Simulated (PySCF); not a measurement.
An unknown gives this computed stick spectrum. Method: TDDFT wB97X-D/def2-SVPD, vertical, gas phase, core orbitals frozen in the response (PySCF 2.14.0, density-fitted response routines). Geometries: PBE0-D3(BJ)/def2-SVP, one conformer each.

| state | E (eV) | f | main configurations (H = HOMO, L = LUMO) |
| --- | --- | --- | --- |
| S1 | 6.05 | 0.0009 | H→L (96%) |
| S2 | 8.32 | 0.075 | H-1→L (75%), H→L+1 (14%) |
| S3 | 8.53 | 0.099 | H→L+1 (70%), H-1→L (15%) |
| S4 | 8.92 | 0.0053 | H-2→L (88%) |
| S5 | 9.23 | 0.012 | H-1→L+1 (84%) |
| S6 | 9.54 | 0.0005 | H→L+2 (68%), H→L+4 (15%) |
| S7 | 9.84 | 0.070 | H-3→L (34%), H→L+4 (28%), H→L+3 (18%) |
| S8 | 9.99 | 0.112 | H→L+3 (35%), H-3→L (33%), H→L+10 (9%) |
| S9 | 10.04 | 0.069 | H→L+4 (25%), H-1→L+2 (12%), H→L+6 (12%) |
| S10 | 10.09 | 0.021 | H-4→L (64%), H-5→L (13%), H-3→L (9%) |

Triplets computed (Tamm–Dancoff): 5.55, 6.38, 8.37, 8.43 eV.

Task: Which structure fits?
A. `CC(C)(C)[C@@H]1C[C@H]1F`
B. `CC(C)(C)[C@@H]1C[C@@H]1F`
C. `CC(=O)OCC(F)(F)F`
D. `C[C@@H]1[C@H](C)CC[C@@H]1F`
E. `C[C@@H]1[C@@H](C)CC[C@@H]1F`

Result: C. Its S1, at 6.05 eV, is the lowest among the candidates; the nearest of the others has S1 at 7.77 eV. S1 is HOMO→LUMO (96%). Löwdin shares by element: HOMO oxygen 76%, carbon 17% or more; LUMO carbon 47% or more, oxygen 41%. At the same level the other candidates give, for their lowest levels:
- `CC(C)(C)[C@@H]1C[C@@H]1F`: 7.77 eV (f 0.001); 8.15 eV (f 0.000); 8.66 eV (f 0.020); 8.82 eV (f 0.039); 8.90 eV (f 0.016); T1 7.57 eV; HOMO -9.78, LUMO 2.28 eV
- `C[C@@H]1[C@H](C)CC[C@@H]1F`: 8.53 eV (f 0.018); 8.84 eV (f 0.020); 9.03 eV (f 0.021); 9.07 eV (f 0.007); 9.27 eV (f 0.017); T1 8.35 eV; HOMO -10.41, LUMO 2.22 eV
- `CC(C)(C)[C@@H]1C[C@H]1F`: 8.12 eV (f 0.000); 8.34 eV (f 0.008); 8.46 eV (f 0.003); 8.56 eV (f 0.014); 8.86 eV (f 0.024); T1 7.88 eV; HOMO -9.83, LUMO 2.26 eV
- `C[C@@H]1[C@@H](C)CC[C@@H]1F`: 8.78 eV (f 0.010); 8.94 eV (f 0.020); 9.21 eV (f 0.058); 9.22 eV (f 0.001); 9.37 eV (f 0.013); T1 8.62 eV; HOMO -10.48, LUMO 2.34 eV

The values belong to the conformer `[CH3:1][C:2](=[O:3])[O:4][CH2:5][C:6]([F:7])([F:8])[F:9]`: C1–C2–O4–C5 174°, C2–O4–C5–C6 -104°, O4–C5–C6–F7 -62°.

Cost: 5 timed runs behind this (TDDFT wB97X-D/def2-SVPD; inputs of 14 to 21 atoms) took 2.2 to 7.5 min of wall time each (median 5.5 min), on one thread of various AMD EPYC and Arm Neoverse processors (where recorded). Some hosts were shared, so the times are rough.
